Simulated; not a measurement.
Input (RI-MP2/def2-TZVPPD): A basis named .json is the Basis Set Exchange file of that set.

Input:
```yaml
crystal:
  periodic: [false, false, false]
  atoms:
    - {symbol: Al, position_ang: [-0.15526539, -0.72569440, -0.28210757]}
    - {symbol: C, position_ang: [0.39017292, 1.03799155, 0.41475884]}
    - {symbol: H, position_ang: [-0.08535335, 1.20433579, 1.38767278]}
    - {symbol: H, position_ang: [0.02484031, 1.82089132, -0.25900463]}
    - {symbol: H, position_ang: [1.46645436, 1.16248934, 0.53339726]}
    - {symbol: H, position_ang: [-1.72852874, -0.98163855, -0.48322008]}
basis:
  gaussian:
    orbitals: def2-TZVPPD.json
    fitting: {mean_field: def2-universal-jkfit, correlation: def2-TZVPPD-RIFIT.json}
magnetization: {spin_polarized: true, initial_magnetization: 1}
correlation: {method: mp2, electrons: outside_noble_gas}
```

End of the output:

```
integrals: 0.07 GiB planned
275 factors; integrals over basis functions are off by at most 1.2e0 eV
387 factors; integrals over basis functions are off by at most 7.1e-1 eV
mean field: 0.27 GiB planned
mean field evaluation 1: about -7673.6131 eV, gradient 2.0e1 eV
mean field evaluation 2: about -7675.6309 eV, gradient 9.3e0 eV
mean field evaluation 4: about -7676.2186 eV, gradient 5.6e-1 eV
mean field evaluation 8: about -7676.2297 eV, gradient 1.2e-6 eV
mean field -7676.22973596 eV, -282.0962396611 hartree, gradient 1.2e-6 eV, S^2 0.754391; 0 other end points of the search recorded, 0 dependent functions left out
6 core orbitals not correlated
reference -7676.22973596 eV, -282.0962396611 hartree; 6, 5 occupied and 141, 142 virtual orbitals, 387 factors
second order -6.67249185 eV of doubles, -0.00000000 eV of singles
Total energy: -7682.90222781 eV, -282.3414492137 hartree
```
